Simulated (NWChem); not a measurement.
|  | SMILES | formula | geometry optimised at |
|---|---|---|---|
| A | [Te](C)N | CH5NTe | PBE0/def2-SVP |
| B | [NH3]->[Au][F] | AuNH3F | PBE0/def2-SVP |
| C | C(/Cl)=C/I | C2H2ClI | PBE0/def2-SVP |
| D | CC(F)(F)C=O | C3H4F2O | PBE-D3(BJ)/def2-SVP |

Problem. Rank by dipole moment, lowest first, as NWChem gives it at M06/def2-SVP; def2 core potentials past Kr. Flexible species stand in one conformer each, which need not be the lowest.

Solution. D (0.83 D), C (1.22 D), A (1.89 D), B (8.62 D)
